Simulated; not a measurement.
Q: These are the eigenvalues of the occupied orbitals of an atom or ion with whole-number occupations (eV). Calculated with a radial shooting solver on a logarithmic mesh with Libxc functionals: scalar-relativistic Kohn-Sham, exchange-only r2SCAN, spin-polarised, spherical densities, finite nucleus; meta-GGA in the generalised Kohn-Sham scheme; Fermi nuclear charge, rms radius of each element as measured or else 0.836 A^(1/3) + 0.57 fm.

1s up: -93380.00
1s down: -93379.91
2s up: -16931.96
2s down: -16931.54
2p up: -14452.60
2p down: -14452.22
3s up: -4163.865
3s down: -4163.759
3p up: -3454.919
3p down: -3454.770
3d up: -2751.385
3d down: -2751.079
4s up: -1018.369
4s down: -1017.946
4p up: -784.9393
4p down: -784.5635
4d up: -519.8208
4d down: -519.3645
4f up: -229.2926
5s up: -229.0854
4f down: -228.7203
5s down: -226.6835
5p up: -162.0153
5p down: -159.3105
5d up: -84.9216
5d down: -81.9078
6s up: -60.1626
6s down: -56.2325
6p up: -43.8910

Which element is it, and in what charge state? The configuration may be excited. Open shells, if any, are filled with parallel spins first.

A: Z = 84, polonium, charge +4: Po4+ in [Xe] 4f14 5d8 6s2 6p2. The list shows which subshells hold electrons but not how many an open one holds; the 1s level, -3431.7 hartree, gives Z - s = 82.8 by -(Z - s)^2/2, which with screening and relativity narrows Z to a few neighbours, and the depths of the outer levels then fix element, charge and occupations together.

Timing: the calculation behind this took 0.35 s on one thread (processor not recorded).
